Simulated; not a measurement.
# Nudged elastic band run: FGaH₄S

input.yaml

```yaml
crystal:
  periodic: [false, false, false]
  atoms:
    - { symbol: Ga, position_ang: [-0.951109, -0.593952, -0.149318] }
    - { symbol: F, position_ang: [0.38699, -1.699105, 0.311132] }
    - { symbol: H, position_ang: [-1.392049, -0.747666, -1.642142] }
    - { symbol: H, position_ang: [-1.720097, -0.021069, 1.089434] }
    - { symbol: H, position_ang: [1.725643, 0.15027, -0.103726] }
    - { symbol: S, position_ang: [1.004851, 1.261371, -0.400033] }
    - { symbol: H, position_ang: [0.945772, 1.650152, 0.894654] }
basis:
  gaussian: { orbitals: def2-SVP }
hamiltonian:
  xc: b3lyp
  dispersion: d4
neb:
  order_check: false
  images: 9
  f_tol: 0.03
  max_iterations: 60
  initial_path: linear
  final_atoms:
    - { symbol: Ga, position_ang: [-0.8921565, -0.14261454, -0.2331362] }
    - { symbol: F, position_ang: [0.85319776, -1.47798035, 0.22457331] }
    - { symbol: H, position_ang: [-1.33503832, -0.73896093, -1.60440648] }
    - { symbol: H, position_ang: [-1.62819759, -0.11760166, 1.14312473] }
    - { symbol: H, position_ang: [1.36130326, -0.6690201, 0.06889718] }
    - { symbol: S, position_ang: [0.84664517, 1.35591234, -0.44011564] }
    - { symbol: H, position_ang: [0.79424722, 1.79026624, 0.84106409] }
```

Launched with:

```bash
$ dft run input.yaml --threads 2 --pin off --max-ram 3072MiB --backend cpu --events-out ev --progress --plain --runs-dir out
```

Output, in part (warnings, iteration lines, the closing report on the highest movable image, with atoms numbered from 0):

```
NEB end point (image 0): max|allowed force component| = 1.955e-2 eV/Å (the criterion of neb.relax_end_points is 1.000e-2)
NEB end point (image 10): max|allowed force component| = 2.616e-2 eV/Å (the criterion of neb.relax_end_points is 1.000e-2)
NEB iter   1: max|band force component| = 2.250e0 eV/Å  barrier→ = 0.9671 eV  barrier← = 0.8537 eV  Δτ_max = 0.2000 Å  (278 SCF iters)
NEB iter   2: max|band force component| = 1.130e0 eV/Å  barrier→ = 0.3685 eV  barrier← = 0.2551 eV  Δτ_max = 0.1981 Å  (257 SCF iters)
NEB iter   3: max|band force component| = 8.503e-1 eV/Å  barrier→ = 0.3063 eV  barrier← = 0.1928 eV  Δτ_max = 0.2000 Å  (254 SCF iters)
NEB iter   4: max|band force component| = 1.130e1 eV/Å  barrier→ = 1.2169 eV  barrier← = 1.1034 eV  Δτ_max = 0.0986 Å  (254 SCF iters)
NEB iter   5: max|band force component| = 9.356e0 eV/Å  barrier→ = 1.0060 eV  barrier← = 0.8925 eV  Δτ_max = 0.1596 Å  (249 SCF iters)
NEB iter   6: max|band force component| = 3.150e0 eV/Å  barrier→ = 0.3162 eV  barrier← = 0.2027 eV  Δτ_max = 0.1453 Å  (231 SCF iters)
NEB iter   7: max|band force component| = 1.794e0 eV/Å  barrier→ = 0.3284 eV  barrier← = 0.2149 eV  Δτ_max = 0.1104 Å  (243 SCF iters)
NEB iter   8: max|band force component| = 8.335e-1 eV/Å  barrier→ = 0.3005 eV  barrier← = 0.1870 eV  Δτ_max = 0.0563 Å  (236 SCF iters)
NEB iter   9: max|band force component| = 2.907e-1 eV/Å  barrier→ = 0.2915 eV  barrier← = 0.1780 eV  CI = image 6  Δτ_max = 0.0187 Å  (231 SCF iters)
NEB iter  10: max|band force component| = 4.637e-2 eV/Å  barrier→ = 0.2909 eV  barrier← = 0.1774 eV  CI = image 6  Δτ_max = 0.0065 Å  (206 SCF iters)
NEB iter  11: max|band force component| = 1.786e-2 eV/Å  barrier→ = 0.2908 eV  barrier← = 0.1773 eV  CI = image 6  Δτ_max = 0.0000 Å  (429 SCF iters)
Total energy: -65986.06746689 eV, -2424.9432524452 hartree
Atom 0 at    -0.887959    -0.354559    -0.210653 Å, force     0.001910     0.002766     0.002641 eV/Å
Atom 1 at     0.735277    -1.377509     0.240318 Å, force     0.002820     0.002458     0.001196 eV/Å
Atom 2 at    -1.324351    -0.782467    -1.642632 Å, force     0.000437    -0.001208    -0.000700 eV/Å
Atom 3 at    -1.663129    -0.102420     1.118027 Å, force    -0.000354     0.000511    -0.002348 eV/Å
Atom 4 at     1.259539    -0.286689     0.019829 Å, force    -0.003830    -0.000038    -0.003293 eV/Å
Atom 5 at     0.986938     1.231867    -0.400982 Å, force    -0.002663    -0.003063     0.001807 eV/Å
Atom 6 at     0.893686     1.671778     0.876095 Å, force     0.001679    -0.001426     0.000698 eV/Å
Dipole moment:    -0.060533     0.230294     0.126853 e Å
```

The forces met the threshold. Another band between the same ends (9 images) ends at a top of the same energy, where a vibrational analysis finds 1 clearly imaginary mode. The orbitals stay closed-shell, which can raise the energy where a bond breaks towards radicals; this wasn't checked here.

Final band (atoms are numbered from 1 in the order of the input):

```csv
image,path coordinate (Å),energy (kJ/mol),H5–S6 (Å),F2–H5 (Å)
0,0.00,0.0,1.36,2.32
1,0.15,0.6,1.36,2.14
2,0.30,2.4,1.37,1.95
3,0.45,6.2,1.38,1.77
4,0.60,13.2,1.41,1.58
5,0.75,22.8,1.49,1.40
6,0.90,28.1,1.60,1.23
7,1.05,23.1,1.74,1.09
8,1.19,15.6,1.89,1.01
9,1.34,11.8,2.04,0.98
10,1.49,11.0,2.15,0.97
```

The run took 3.3 min on 2 threads of Intel(R) Xeon(R) Platinum 8259CL CPU @ 2.50GHz (Skylake/Cascade Lake), with other jobs on the host, peak memory 0.2 GiB.
